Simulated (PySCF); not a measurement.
A PySCF script (with the pyscf-properties extension) for the NMR shieldings of `InChI=1S/CH12Ge2OSi2/c2-1-3(5)6-4/h3-4H,1,6H2,2,5H3/t3-/m1/s1`, on a GFN2-xTB geometry:

```python
import basis_set_exchange as bse
import numpy as np
from pyscf import gto, dft
from pyscf.prop import nmr

atoms = """
O    -2.164588    2.191806    0.496081
Si   -0.580882    1.974570    0.179494
Ge   -0.457564   -0.348732    0.398648
Si   -2.253424   -1.767718   -0.164538
C     1.160569   -0.989785   -0.578642
Ge    2.798964   -0.075455   -0.032225
H    -2.551137    3.063404    0.511721
H     0.227261    2.763902    1.115561
H    -0.271842    2.472625   -1.168857
H    -0.076358   -0.647445    1.852499
H    -2.598709   -1.611787   -1.581942
H    -3.452607   -1.483948    0.623450
H    -1.903172   -3.177735    0.042117
H     1.281996   -2.061297   -0.414227
H     1.019635   -0.853967   -1.652429
H     4.008853   -0.614386   -0.744119
H     3.061007   -0.218942    1.432447
H     2.743240    1.391208   -0.326695
"""
names = dict.fromkeys(["O", "Si", "Ge", "C", "H"], "pcSseg-1")
basis = {el: gto.basis.parse(bse.get_basis(n, elements=[el], fmt="nwchem")) for el, n in names.items()}
mol = gto.M(atom=atoms, basis=basis, charge=0, verbose=0)
mf = dft.RKS(mol, xc="PBE0")
mf.grids.level = 2
mf.grids.alignment = dft.numint.BLKSIZE   # the property module wants whole blocks of grid points
mf.conv_tol = 1e-9
mf.kernel()

calc = nmr.RKS(mf)   # GIAO
C = mf.mo_coeff
Co = C[:, mf.mo_occ > 0]
resp = mf.gen_response(singlet=True, hermi=2)
def vind(x):   # induced exchange potential for any number of trial vectors
    d = np.einsum("pi,xij,qj->xpq", C, 2 * x.reshape(-1, C.shape[1], Co.shape[1]), Co, optimize=True)
    return np.einsum("xpq,pi,qj->xij", resp(d - d.transpose(0, 2, 1)), C, Co, optimize=True).ravel()
mo1, _ = nmr.rhf.solve_mo1(calc, with_cphf=vind)
sigma = calc.kernel(mo1)
for i, s in enumerate(sigma):   # ppm
    print("%2d %-2s %9.2f" % (i, mol.atom_pure_symbol(i), np.trace(s) / 3))
```

Task: What are the results?

Result: 
```
 0 O     336.31
 1 Si    361.79
 2 Ge   1600.93
 3 Si    452.49
 4 C     198.81
 5 Ge   1550.09
 6 H      31.33
 7 H      25.86
 8 H      26.07
 9 H      27.73
10 H      27.97
11 H      27.93
12 H      28.05
13 H      31.74
14 H      31.77
15 H      27.90
16 H      28.33
17 H      28.61
```

These numbers come from an equivalent density-fitted implementation of the same equations, which agrees with the script to about 0.01 ppm for H and up to a few tenths of a ppm for heavy atoms, so last digits may differ.

Relativistic effects, spin–orbit coupling among them, are left out; they matter for Ge and for the light atoms bonded to it.

Size and cost of the density-fitted run: 224 basis functions, 66 s wall time on 1 thread of an Arm Neoverse V1, shared host; peak memory 1.1 GiB.
